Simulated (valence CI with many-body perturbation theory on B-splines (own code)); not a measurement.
# Es LXIX: key properties

Level of theory: valence CI with perturbative core correlation (CI+MBPT): three valence electrons over a frozen Dirac-Fock core [Ar] 3d10, a basis of 11 s, 11 p, 9 d, 7 f, 5 g, 2 h, 1 i functions for each j, with the one-electron correlation potential Σ1, the two-electron term Σ2, the three-electron term Σ3, Breit, model QED; selected CI, second order for the rest (own B-spline code, finite nucleus).

The last digits are not significant, and no measured levels were compared; by estimate large intervals hold to a few tenths of a per cent, small ones and those within an open d or f shell to about a per cent.

Levels are named by their leading jj configuration (3d3/2^4 stands for four electrons in 3d with j = 3/2), which in mixed levels can hold well under half, so a name can repeat and another be missing.

Rates and lifetimes use the calculated energies. Strong lines usually hold to 10 to 20 %, long lifetimes can be off by a factor of two.

(1) What is the ground level?

(2) What is the ionisation energy?

(3) Among levels below 122.59 Ry, which E1 lines absorb most strongly from the ground level?

(4) Where does the other parity begin?

(5) How well does LS coupling describe the low levels?

Answers

(1) (4s^2 4p1/2) J=1/2, composition 100 % 4s²4p ²P°, g = 0.650.

(2) 5354 eV; NIST lists 5350 ± 50 eV (theoretical).

(3) to (4s^2 4d3/2) J=3/2 at 1.700 nm, f = 1.06; to (4s 4p1/2 4p3/2) J=3/2 at 1.902 nm, f = 0.556; to (4s 4p1/2 4p3/2) J=1/2 at 1.894 nm, f = 0.485.

(4) At (4s 4p1/2^2) J=1/2, 12.48 Ry.

(5) Among the lowest 20 levels the leading LS term, summed over configurations, holds 64 % on average. For single configurations the figures are 64 % in LS and 98 % in jj coupling. Terms mix most in the J = 3/2 level at 66.19 Ry, where the leading one holds 32 %.

Timing: the run behind this took 2.1 min on one thread of Arm Neoverse V1. The host was shared with other jobs, which can slow a run.
